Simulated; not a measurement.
`FB(Cl)[SeH]` + `OC(F)(F)F` → `FB(Cl)OC(F)(F)F` + H₂Se at 700 K and 1 bar (ligand exchange at a B–Se bond).

Gas-phase electronic energies from the program, PBE0-D4/def2-TZVP geometries. CCSD(T)/CBS adds triple-zeta CCSD(T) − MP2 to the extrapolated MP2 energy (def2 sets, frozen cores). For Se outer-core shells are correlated without core-valence functions, which leaves a few kJ/mol of doubt a bond. Scalar relativity is left out up to krypton. Each species was taken in one conformer, which may not be the lowest.

```csv
species,CCSD(T)/CBS energy (Eh),H − E (kJ/mol),S (J/(mol·K))
`FB(Cl)[SeH]`,-2985.79275,92.3,383.0
`OC(F)(F)F`,-413.21409,127.1,364.8
`FB(Cl)OC(F)(F)F`,-997.12510,150.6,482.5
H₂Se,-2401.89790,61.1,251.1
```

H − E and S are ideal-gas, rigid-rotor, harmonic terms from PBE0-D4/def2-TZVP, for one conformer and one mirror image of each species. 1 Eh = 2625.50 kJ/mol, R = 8.31446 J/(mol·K).

**Question.** By hand: ΔE, ΔH, ΔS and ΔG.

**Answer.** ΔE = (-997.12510) + (-2401.89790) − (-2985.79275) − (-413.21409) = -0.01616 Eh = -42.4 kJ/mol. Δ(H − E) = 150.6 + 61.1 − 92.3 − 127.1 = -7.7, so ΔH = -50.1 kJ/mol. ΔS = 482.5 + 251.1 − 383.0 − 364.8 = -14.2 J/(mol·K). ΔG = -50.1 − 700 × (-14.2)/1000 = -40.2 kJ/mol.

**Question.** By hand: the equilibrium constant, and the temperature at which ΔG would vanish if ΔH and ΔS stayed fixed.

**Answer.** log₁₀ K = −ΔG/(RT ln 10) = 3.0. ΔG = 0 at ΔH/ΔS = 3528 K, far beyond where these terms or the molecules hold.

The number of gas molecules stays the same, so ΔS is small and ΔH decides. A doubt of 5 kJ/mol in ΔE shifts log₁₀ K by 0.4 here. Other conformers and mirror images would add mixing entropy, several J/(mol·K) or more a flexible species. Modes under 60 cm⁻¹, often nearly free rotors, make the harmonic entropy too high. These are equilibria of isolated gas molecules and say nothing of rates. Largest T1 diagnostic: 0.012 (customary marks: 0.02 for closed shells, 0.045 for open ones).

Wall-clock times of runs on species here (3 to 8 atoms): PBE0-D4/def2-TZVP relaxation (4 runs), 3.7 to 19 s each on 2 threads, plus one NVIDIA H100 GPU for one of the runs; PBE0-D4/def2-TZVP vibrational analysis (4 runs), 4.5 s to 1.8 min each on 2 threads, plus one NVIDIA H100 GPU for one of the runs. The processor was AMD EPYC 7R13 (where recorded). Some hosts and some GPUs were shared with other jobs. The program was a development build.
